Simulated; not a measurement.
The niobium ion Nb+, configuration [Kr] 4d3 5d1 (not the ground configuration). Method: scalar-relativistic Kohn-Sham, r2SCAN, spin-polarised, spherical densities, finite nucleus; open shells are filled with parallel spins first (spin-orbit coupling, left out, can overturn this in heavy ions); meta-GGA in the generalised Kohn-Sham scheme; Fermi nuclear charge, rms radius 4.324 fm; computed with a radial shooting solver on a logarithmic mesh with Libxc functionals.

Normalised radial functions P(r) = r R(r), r in bohr:

| r | 4p up |
|---|---|
| 0.00122 | 0.0006 |
| 0.001421 | 0.0008 |
| 0.001667 | 0.0011 |
| 0.001941 | 0.0014 |
| 0.00226 | 0.0018 |
| 0.002652 | 0.0025 |
| 0.003087 | 0.0032 |
| 0.003594 | 0.0043 |
| 0.004217 | 0.0057 |
| 0.00491 | 0.0075 |
| 0.005715 | 0.0098 |
| 0.006707 | 0.0131 |
| 0.007808 | 0.0171 |
| 0.00909 | 0.0223 |
| 0.01067 | 0.0294 |
| 0.01242 | 0.0380 |
| 0.01446 | 0.0489 |
| 0.01697 | 0.0633 |
| 0.01975 | 0.0802 |
| 0.02299 | 0.1007 |
| 0.02698 | 0.1266 |
| 0.03141 | 0.1551 |
| 0.03657 | 0.1870 |
| 0.04291 | 0.2231 |
| 0.04996 | 0.2577 |
| 0.05816 | 0.2892 |
| 0.06825 | 0.3142 |
| 0.07945 | 0.3240 |
| 0.0925 | 0.3136 |
| 0.1085 | 0.2735 |
| 0.1264 | 0.2024 |
| 0.1471 | 0.0979 |
| 0.1726 | -0.0429 |
| 0.201 | -0.1934 |
| 0.234 | -0.3391 |
| 0.2746 | -0.4579 |
| 0.3196 | -0.5083 |
| 0.3721 | -0.4741 |
| 0.4367 | -0.3359 |
| 0.5084 | -0.1165 |
| 0.5918 | 0.1607 |
| 0.6945 | 0.4708 |
| 0.8085 | 0.7321 |
| 0.9412 | 0.9151 |
| 1.105 | 0.9940 |
| 1.286 | 0.9552 |
| 1.497 | 0.8282 |
| 1.757 | 0.6401 |
| 2.045 | 0.4512 |
| 2.381 | 0.2847 |
| 2.794 | 0.1534 |
| 3.252 | 0.0739 |
| 3.786 | 0.0305 |
| 4.443 | 0.0100 |
| 5.173 | 0.0028 |
| 6.022 | 0.0006 |
| 7.067 | 0.0001 |
| 8.227 | 0.0000 |
| 9.578 | 0.0000 |
| 11.24 | 0.0000 |
| 13.08 | 0.0000 |
| 15.23 | 0.0000 |
| 17.88 | 0.0000 |
| 20.81 | 0.0000 |

4p up: eigenvalue -49.175 eV, 2 radial nodes at r = 0.165, 0.543 bohr, <r> = 1.30 bohr, 90 % of the charge inside 1.93 bohr.

Time and hardware: the calculation behind this took 0.28 s of wall time on one thread (processor not recorded).
